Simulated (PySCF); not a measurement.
Substituent chemical shifts

Parent skeleton `[CH3:1][C:2]#[N+:3][GaH3-:4]`; one hydrogen on atom 1 is replaced by X. Hydrogens on one atom are averaged.

- geometry: PBE0-D3(BJ)/def2-SVP
- shielding tensors at PBE0/pcSseg-1 (GIAO)
- run in PySCF 2.14.0 with density-fitted response routines
- no solvent model, relativity neglected, a single conformation, one averaged value for each set of equivalent atoms

Shifts are taken against calculated references (same method and geometry level): ¹³C (σref 184.41) and ¹H (σref 31.27) vs TMS; ¹⁵N (σref 265.67) against NH3; ⁷¹Ga (σref 1710.18) vs GaH4-.

**Question.** Order these by the shift of Ga4, most shielded first.
A. X = COOCH3
B. X = SO3H
C. X = OCHO

**Answer.** A (177.0 ppm), C (187.4 ppm), B (192.0 ppm).

**Question.** Order these by the shift of C1, most shielded first.
A. X = SO3H
B. X = OCHO
C. X = COOCH3

**Answer.** C (23.8 ppm), A (43.3 ppm), B (49.2 ppm).

Experimental scales use liquid or dissolved standards, which lie at an offset from isolated NH3 (liquid NH3: subtract about 20 ppm). Unscaled 15N shifts of sp2 nitrogen come out 20 to 40 ppm too high even then.

Run times: 3 timed runs behind this (PBE0/pcSseg-1 NMR shielding; inputs of 13 to 16 atoms) took 20 to 61 s of wall time each, on one thread of various Arm Neoverse processors. The hosts were shared, so the times are rough.
